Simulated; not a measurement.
Reaction (hydrogenolysis of a B–B bond): `BB[SiH2]O` + H₂ → `B[SiH2]O` + BH₃

Program: an electronic-structure code. Geometries: PBE0-D4/def2-TZVP. ΔE: electronic, gas phase. CBS: MP2 limit from def2 TZ/QZ plus the TZ coupled-cluster correction, frozen cores. This one scheme is used for every species. Functionals use def2-TZVPP. Each species was taken in one conformer, which may not be the lowest. Close contacts that the SMILES don't draw, and that count in the energies: H···B 1.34 Å in `BB[SiH2]O`.

`BB[SiH2]O`:

```xyz
10

B    -0.211   -0.944   -1.019
B    -1.253   -0.097   -0.439
Si    0.541    0.261    0.721
O     1.058    1.732    0.192
H     0.612   -1.691   -1.406
H    -1.206   -1.429   -0.265
H    -2.157    0.507    0.016
H     1.674   -0.686    0.889
H    -0.062    0.460    2.061
H     1.005    1.888   -0.752
```

H₂:

Cartesian coordinates in Å:
```
H 0.143 0.333 -0.090
H -0.143 -0.333 0.090
```

`B[SiH2]O`:

```xyz
8

B    -0.528   -0.063   -1.273
Si    0.509    0.266    0.411
O    -0.265   -0.093    1.829
H    -1.540   -0.702   -1.323
H    -0.102    0.358   -2.310
H     0.903    1.694    0.537
H     1.765   -0.538    0.259
H    -0.742   -0.922    1.870
```

BH₃:

Cartesian coordinates in Å:
```
B 0.000 0.000 0.000
H 1.063 0.441 -0.316
H -0.991 0.637 -0.192
H -0.072 -1.077 0.509
```

CCSD(T)/CBS gives +21.5 kJ/mol.

Task: Another level gave +97.6 kJ/mol. Which?
A. LC-ωPBE/def2-TZVPP
B. PBE/def2-TZVPP
C. LDA (SPW92)/def2-TZVPP
D. PBE0-D4/def2-TZVPP

Result: C. LDA (SPW92) 97.6, LC-ωPBE 20.5, PBE0-D4 39.4, PBE 54.6 kJ/mol.

Largest T1 diagnostic among the species: 0.012.

Leaving LDA and LC-ωPBE aside and taking each functional with its dispersion term where it has one, the values, not all of them listed here, spread over 80.2 kJ/mol, from BHLYP-D4 to PBE-D4. LDA lies +42.9 kJ/mol from PBE without D4. From r2SCAN to r2SCAN0 (25 % exact exchange), in def2-TZVPP and without D4, ΔE moves by −13.3 kJ/mol. The D4 term adds +9.1 kJ/mol with B3LYP and +4.7 kJ/mol with PBE0; it sums over pairs of atoms, weighted by their polarisabilities, and B3LYP, whose exchange is more repulsive, gets the larger term.

B3LYP here is the variant with VWN-RPA as its local correlation; programs differ in this.

CCSD(T)/CBS has its own doubt, a few kJ/mol and more with outer-core shells, so smaller differences from it don't rank the levels.

Wall times of runs on species here (2 to 10 atoms): BHLYP-D4/def2-TZVPP single point (4 runs), 0.1 to 3.1 s each; PBE0-D4/def2-TZVPP single point (4 runs), 0.05 to 2.8 s each; PBE-D4/def2-TZVPP single point (4 runs), 0.1 to 2.6 s each; PBE0-D4/def2-TZVP relaxation (4 runs), 0.15 to 35 s each; CCSD(T)/def2-TZVPP single point (4 runs), 0.1 to 65 s each; PBE0-D4/def2-TZVP vibrational analysis (4 runs), 0.15 s to 1.9 min each. They ran on 2 threads of Arm Neoverse V2 (where recorded). Some hosts were shared, so the times are rough. The program was a development build.
